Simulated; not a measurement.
Results of a calculation; reference values are marked as such.
Correlation energies from several functionals, in hartree. Species: Li2+ 1s1; Cr22+ [He]; Ra2+ [Rn]; Li [He] 2s1; B4+ 1s1. Code: a radial shooting solver on a logarithmic mesh with Libxc functionals. Model: non-relativistic Kohn-Sham, LDA (Slater exchange, Perdew-Wang correlation), spin-polarised, spherical densities, point nucleus. Every spin shell is full or empty, so the densities are truly spherical. Functionals are evaluated on that one density, not self-consistently.

functional        Li2+      Cr22+     Ra2+         Li         B4+
PW92         -0.034012   -0.25301  -9.1253   -0.15016   -0.040465
VWN5         -0.033947   -0.25386  -9.1614   -0.15083   -0.040395
PZ           -0.034136   -0.25389  -9.1362   -0.14953   -0.040669
Chachiyo     -0.033672   -0.25144  -9.0292   -0.14699   -0.040041
PBE         -0.0061751  -0.048204  -5.3940  -0.050761  -0.0061984
LYP                  0  -0.049936  -4.7189  -0.053743           0
P86          0.0043872   -0.16220  -6.0610  -0.052176   0.0041590
PW91        -0.0076928  -0.069225  -5.7854  -0.056852  -0.0083089
AM05         -0.029701   -0.22047  -8.6123   -0.13110   -0.035322
OP (B88)             0  -0.081457  -4.6359  -0.061758           0
TPSS                 0  -0.049198  -5.3915  -0.048941           0
revTPSS              0  -0.051040  -5.4351  -0.052013           0
r2SCAN               0  -0.045210  -5.4390  -0.046033           0
B95                  0  -0.092311  -6.7280  -0.053623           0
Tao-Mo               0  -0.033548  -5.2768  -0.034351           0

Timing: 5 timed runs behind this needed 0.07 to 0.34 s of wall time each (median 0.07 s), on one thread (processor not recorded).
